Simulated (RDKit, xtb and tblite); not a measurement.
Torsional profile of C8H8O2, SMILES COc1ccc(C=O)cc1. Scanned: dihedral C1–O2–C3–C4 and dihedral C5–C6–C7–O8; all other coordinates were relaxed at GFN2-xTB. Points at φ and −φ are mirror images. Heavy atoms are numbered in the order of the SMILES COc1ccc(C=O)cc1, hydrogens after them in the order of the atoms that carry them; the mirror image has the same energies with the sign of each dihedral reversed.

- GFN2-xTB (xtb and tblite)
- MMFF94 // GFN2-xTB (RDKit)
- UFF // GFN2-xTB (RDKit)

Energies in kcal/mol at chosen points (x: dihedral C1–O2–C3–C4 (°); y: dihedral C5–C6–C7–O8 (°)), relative to x = 180, y = 0:

```json
[
 {"method": "GFN2-xTB", "(150, 150)": "2.8", "(30, 90)": "8.1", "(-90, 150)": "7.0", "(120, 120)": "9.0", "(150, 60)": "6.2", "(-150, -30)": "2.9", "(150, -120)": "6.0"},
 {"method": "MMFF94", "(150, 150)": "2.0", "(30, 90)": "8.7", "(-90, 150)": "3.5", "(120, 120)": "7.5", "(150, 60)": "6.4", "(-150, -30)": "2.3", "(150, -120)": "5.9"},
 {"method": "UFF", "(150, 150)": "2.6", "(30, 90)": "10.0", "(-90, 150)": "6.5", "(120, 120)": "8.8", "(150, 60)": "7.1", "(-150, -30)": "2.7", "(150, -120)": "6.6"}
]
```
